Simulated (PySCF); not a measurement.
These 2 structures share the formula C2H7BFN. Theory: PBE0-D3(BJ)/def2-SVP geometry optimisation, gas phase (PySCF 2.14.0). Energies are electronic, without zero-point or thermal terms, for one conformer each. No frequencies were run at this level. Point groups hold within 0.08 Å.

Task: Order them by energy at this level, lowest first, and give relative energies in kcal/mol.
A. `[CH3:1][NH:2][B:3]([CH3:4])[F:5]` with C1–N2–B3–C4 0°
B. `CN(C)BF`

Result: A (0.0), B (15.7).

As drawn, the lower has an N–H bond, which the higher lacks.

```csv
SMILES,E (Eh),E rel (kcal/mol),dipole (D),point group,"A, B, C (MHz)"
CNB(C)F,-259.50593,0.0,2.18,near Cs,"7696, 3582, 2521"
CN(C)BF,-259.48096,15.7,2.34,Cs,"9005, 3681, 2702"
```

Task: How do the relative energies change in single points at wB97X-D/pcSseg-2 (no added dispersion term) on the same geometries?

Result: 
```tsv
SMILES	PBE0-D3(BJ)/def2-SVP (kcal/mol)	wB97X-D/pcSseg-2 (kcal/mol)	shift
CNB(C)F	0.0	0.0	0.0
CN(C)BF	15.7	16.8	+1.1
```

Each column counts from its own lowest isomer. The order is unchanged; the largest shift is 1.1 kcal/mol.

Wall times with 12 atoms in the input: PBE0-D3(BJ)/def2-SVP geometry optimisation (2 runs), 21 to 26 s each; wB97X-D/pcSseg-2 NMR shielding (2 runs), 43 to 45 s each. They ran on one thread of Arm Neoverse V1 or Intel Xeon 6975P-C (where recorded). This isn't a like-for-like benchmark. Some hosts were shared with other jobs.
